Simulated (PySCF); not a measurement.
Isomers of CH7FGeSi, mass 139.951 u with the commonest isotopes. Computed with PBE0-D3(BJ)/def2-SVP geometry optimisation, gas phase in PySCF 2.14.0. One conformer each, none proved a minimum here; rigid rotors.

Task: Order these by out-of-plane moment Σ m c² = (Ia + Ib − Ic)/2, smallest first.
A. `[F:1][CH2:2][SiH2:3][GeH3:4]` with F1–C2–Si3–Ge4 -6°
B. `[F:1][GeH2:2][CH2:3][SiH3:4]` with F1–Ge2–C3–Si4 -56°
C. `[CH3][Ge@H]([F])[SiH3]`
D. `C[Si@H](F)[GeH3]`
E. `F[C@@H]([SiH3])[GeH3]`

Result: A (7.78 u·Å²), E (11.47 u·Å²), B (15.06 u·Å²), D (16.03 u·Å²), C (23.19 u·Å²).

Task: Order these by radius of gyration √(Σ m r²/M), smallest first.
A. `[F:1][SiH2:2][CH2:3][GeH3:4]` with F1–Si2–C3–Ge4 179°
B. `[F:1][GeH2:2][CH2:3][SiH3:4]` with F1–Ge2–C3–Si4 -56°
C. `[F:1][CH2:2][SiH2:3][GeH3:4]` with F1–C2–Si3–Ge4 -6°
D. `[CH3][Ge@H]([F])[SiH3]`

Result: D (1.437 Å), B (1.564 Å), C (1.614 Å), A (1.857 Å).

Task: Order these by rotational constant B, largest first.
A. `[F:1][CH2:2][SiH2:3][GeH3:4]` with F1–C2–Si3–Ge4 -6°
B. `[F:1][SiH2:2][CH2:3][GeH3:4]` with F1–Si2–C3–Ge4 179°
C. `[CH3][Ge@H]([F])[SiH3]`
D. `C[Si@H](F)[GeH3]`

Result: C (2416 MHz), A (1820 MHz), D (1729 MHz), B (1106 MHz).

```csv
SMILES,point group,Ia (u·Å²),Ib (u·Å²),Ic (u·Å²),κ,μa (D),μb (D),μc (D)
FC[SiH2][GeH3],near Cs,94.76,277.61,356.81,-0.79,0.88,1.26,0.10
C[Si@H](F)[GeH3],C1,90.69,292.24,350.88,-0.86,0.09,1.71,0.27
[F][GeH2][CH2][SiH3],C1,76.15,281.43,327.47,-0.90,0.42,2.46,0.20
F[C@@H]([SiH3])[GeH3],C1,93.39,276.55,346.99,-0.81,0.26,1.02,0.85
[CH3][Ge@H]([F])[SiH3],C1,103.10,209.15,265.88,-0.66,0.33,2.24,0.48
F[SiH2][CH2][GeH3],–,33.26,457.04,474.75,-0.99,1.48,0.21,0.02
```

Time and hardware: 6 timed runs behind this (PBE0-D3(BJ)/def2-SVP geometry optimisation; inputs of 11 atoms) took 21 to 63 s of wall time each (median 26 s), on one thread of Arm Neoverse V1 (where recorded). Some hosts were shared, so the times are rough.
